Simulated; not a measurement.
The numbers below are computed, except where a source is named.
Isoelectronic series with 17 electrons, each ion in its NIST ground configuration. Code: a radial shooting solver on a logarithmic mesh with Libxc functionals. Model: Dirac Kohn-Sham, LDA (Slater exchange, Perdew-Wang correlation), spin-unpolarised, spherical densities, finite nucleus; open shells fill j = l - 1/2 first; Fermi nuclear charge, rms radius of each element as measured or else 0.836 A^(1/3) + 0.57 fm. Total energies (hartree) and mean radii <r> (bohr):

ion    configuration  E (hartree)   3p3/2   3p1/2
Lu54+   [Ne] 3s2 3p5  -11605.8662  0.1966  0.1853
Os59+   [Ne] 3s2 3p5  -13525.6775  0.1812  0.1691
Tl64+   [Ne] 3s2 3p5  -15632.5395  0.1680  0.1550
Rn69+   [Ne] 3s2 3p5  -17941.2643  0.1564  0.1424
Pa74+   [Ne] 3s2 3p5  -20471.2892  0.1461  0.1312
Cm79+   [Ne] 3s2 3p5  -23244.9568  0.1371  0.1210
Md84+   [Ne] 3s2 3p5  -26292.0997  0.1289  0.1117
Sg89+   [Ne] 3s2 3p5  -29650.1353  0.1216  0.1031

Cost: 8 timed runs behind this took 0.07 s of wall time each, on one thread (processor not recorded).
